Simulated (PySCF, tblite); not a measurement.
Isomers of C7H14Si, one GFN2-xTB conformer each. Single-point energies are computed at PBE0/pcSseg-1 (PySCF, gas phase, no added dispersion term), electronic only.

| SMILES | GFN2-xTB relative energy (kJ/mol) |
| --- | --- |
| C=C1C[SiH2][C@@H]1CCC | 64.9 |
| C=CC[C@@H]1C[SiH2][C@H]1C | 75.3 |
| C#CC[Si@H](C)C(C)C | 160.7 |
| CC(C)[C@@H]1C=CC[SiH2]1 | 0.0 |
| C=C(C=C(C)C)C[SiH3] | 56.8 |
| C=C[C@@]1(CC)[SiH2][C@@H]1C | 141.5 |
| CC(C)[SiH]1CC=CC1 | 35.2 |
| CC(C)(C)[SiH2]C1C=C1 | 224.2 |

Conformers: `[CH2:1]=[C:2]1[CH2:3][SiH2:4][C@@H:5]1[CH2:6][CH2:7][CH3:8]` with Si4–C5–C6–C7 67°, C5–C6–C7–C8 179°, C1–C2–C3–Si4 -162°, C2–C3–Si4–C5 -10°, C3–Si4–C5–C6 130°, C1–C2–C5–Si4 162°; `[CH2:1]=[CH:2][CH2:3][C@@H:4]1[CH2:5][SiH2:6][C@H:7]1[CH3:8]` with C1–C2–C3–C4 -117°, C2–C3–C4–C5 180°, C3–C4–C5–Si6 -135°, C4–C5–Si6–C7 10°, C5–Si6–C7–C8 -130°, C3–C4–C7–Si6 134°; `[CH:1]#[C:2][CH2:3][Si@H:4]([CH3:5])[CH:6]([CH3:7])[CH3:8]` with C2–C3–Si4–C5 63°, C3–Si4–C6–C7 -56°; `[CH3:1][CH:2]([CH3:3])[C@@H:4]1[CH:5]=[CH:6][CH2:7][SiH2:8]1` with C1–C2–C4–C5 -177°; `[CH2:1]=[C:2]([CH:3]=[C:4]([CH3:5])[CH3:6])[CH2:7][SiH3:8]` with C1–C2–C3–C4 -44°, C1–C2–C7–Si8 -97°; `[CH2:1]=[CH:2][C@@:3]1([CH2:4][CH3:5])[SiH2:6][C@@H:7]1[CH3:8]` with C1–C2–C3–C4 177°, C2–C3–C4–C5 70°; `[CH3:1][CH:2]([CH3:3])[SiH:4]1[CH2:5][CH:6]=[CH:7][CH2:8]1` with C1–C2–Si4–C5 -172°; `[CH3:1][C:2]([CH3:3])([CH3:4])[SiH2:5][CH:6]1[CH:7]=[CH:8]1` with C2–Si5–C6–C7 93°.

Q: What does PBE0/pcSseg-1 give for the same structures?

A: 
```csv
SMILES,PBE0/pcSseg-1 E (Eh),PBE0/pcSseg-1 (kJ/mol),GFN2-xTB (kJ/mol),point group
CC(C)[SiH]1CC=CC1,-564.15446,0.0,35.2,Cs
CC(C)[C@@H]1C=CC[SiH2]1,-564.14399,27.5,0.0,C1
C=C1C[SiH2][C@@H]1CCC,-564.11440,105.2,64.9,C1
C=C(C=C(C)C)C[SiH3],-564.11296,109.0,56.8,C1
C=CC[C@@H]1C[SiH2][C@H]1C,-564.11117,113.7,75.3,C1
C#CC[Si@H](C)C(C)C,-564.10757,123.1,160.7,C1
C=C[C@@]1(CC)[SiH2][C@@H]1C,-564.08778,175.1,141.5,C1
CC(C)(C)[SiH2]C1C=C1,-564.05942,249.5,224.2,C1
```

GFN2-xTB puts CC(C)[C@@H]1C=CC[SiH2]1 lowest instead; measured from each level's own lowest isomer, the values differ by up to 52.2 kJ/mol (C=C(C=C(C)C)C[SiH3]: 56.8 against 109.0). As drawn, the highest has a three-membered ring, which the lowest lacks. Neighbours about 10 kJ/mol apart or less (C=C1C[SiH2][C@@H]1CCC and C=C(C=C(C)C)C[SiH3]; C=C(C=C(C)C)C[SiH3] and C=CC[C@@H]1C[SiH2][C@H]1C; C=CC[C@@H]1C[SiH2][C@H]1C and C#CC[Si@H](C)C(C)C) can change places with a better method, another conformer or zero-point energy.

Q: Which frontier levels, dipoles and rotational constants go with these structures?

A: 
```
                     SMILES  HOMO (eV, PBE0/pcSseg-1)  LUMO (eV)  dipole (D)       A, B, C (MHz)
          CC(C)[SiH]1CC=CC1                     -6.95       0.81        0.61   3225, 1100, 897.7
    CC(C)[C@@H]1C=CC[SiH2]1                     -7.01       0.67        0.27    2713, 1313, 1098
      C=C1C[SiH2][C@@H]1CCC                     -6.97       0.15        0.44   2692, 1025, 785.0
        C=C(C=C(C)C)C[SiH3]                     -6.37      -0.35        0.86  3071, 823.6, 697.0
  C=CC[C@@H]1C[SiH2][C@H]1C                     -7.22       0.35        0.18   2939, 1064, 876.7
         C#CC[Si@H](C)C(C)C                     -7.27       1.13        0.60   2035, 1162, 944.2
C=C[C@@]1(CC)[SiH2][C@@H]1C                     -6.16      -0.15        0.67    1669, 1554, 1215
       CC(C)(C)[SiH2]C1C=C1                     -6.72      -0.20        0.88  3197, 974.1, 927.0
```

Q: What happens when harmonic zero-point energies from GFN2-xTB frequencies are added?

A: 
| SMILES | ZPE (kJ/mol) | electronic (kJ/mol) | with ZPE (kJ/mol) |
| --- | --- | --- | --- |
| CC(C)[SiH]1CC=CC1 | 494.0 | 0.0 | 0.0 |
| CC(C)[C@@H]1C=CC[SiH2]1 | 489.5 | 27.5 | 23.0 |
| C=C1C[SiH2][C@@H]1CCC | 486.5 | 105.2 | 97.7 |
| C=C(C=C(C)C)C[SiH3] | 473.9 | 109.0 | 88.8 |
| C=CC[C@@H]1C[SiH2][C@H]1C | 487.1 | 113.7 | 106.8 |
| C#CC[Si@H](C)C(C)C | 482.9 | 123.1 | 112.0 |
| C=C[C@@]1(CC)[SiH2][C@@H]1C | 485.4 | 175.1 | 166.5 |
| CC(C)(C)[SiH2]C1C=C1 | 479.3 | 249.5 | 234.9 |

The zero-point energies span 20.1 kJ/mol. The lowest isomer stays, but the order above it changes.

Q: As an exercise, what shares would exp(−E/RT) give at 2000 K from these electronic energies alone (no entropy, no degeneracies)?

A: RT = 16.629 kJ/mol: CC(C)[SiH]1CC=CC1 83.6 %, CC(C)[C@@H]1C=CC[SiH2]1 16.0 %, C=C1C[SiH2][C@@H]1CCC 0.1 %, C=C(C=C(C)C)C[SiH3] 0.1 %, C=CC[C@@H]1C[SiH2][C@H]1C 0.1 %, C#CC[Si@H](C)C(C)C 0.1 %, C=C[C@@]1(CC)[SiH2][C@@H]1C under 0.1 %, CC(C)(C)[SiH2]C1C=C1 under 0.1 %.

Wall-clock times with 22 atoms in the input, where recorded: PBE0/pcSseg-1 NMR shielding in PySCF (8 runs), 51 s to 2.6 min each. They ran on one thread of various Arm Neoverse and Intel Xeon processors (where recorded). The times give a sense of scale. Some hosts were shared with other jobs.
